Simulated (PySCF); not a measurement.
**Working out the electron affinity of Ba**

Ba- [Xe] 5d1 6s2 (2D) → Ba [Xe] 6s2 (1S). Computed with PySCF 2.14 in aug-cc-pVQZ-X2C (10s9p7d4f2g, 118 functions), with scalar relativity by spin-free X2C-1e. Frozen: [Xe]. Energies in hartree (1 hartree = 27.21139 eV):

```json
{"part": "UHF", "Ba- (lower)": "-8131.602693", "Ba (upper)": "-8131.634108"}
{"part": "CCSD correlation", "Ba- (lower)": "-0.038234", "Ba (upper)": "-0.023876"}
{"part": "(T)", "Ba- (lower)": "-0.003422", "Ba (upper)": "0.000000"}
```

Task: What does Hartree-Fock give?

Result: (-8131.634108) − (-8131.602693) = -0.031415 hartree = -0.855 eV.

Task: What do CCSD and CCSD(T) give?

Result: The CCSD correlation energies differ by 0.014358 hartree = 0.391 eV and the triples by 0.003422 hartree = 0.093 eV, so CCSD gives -0.464 eV and CCSD(T) -0.371 eV.

The coupled-cluster amplitudes are large, so a single reference is strained.

The configuration of this anion was assumed by filling the next shell in order. It is not the known or likely ground configuration (Ca⁻, Sr⁻ and Ba⁻, for instance, bind a p electron), so these values are not the electron affinity of the element.
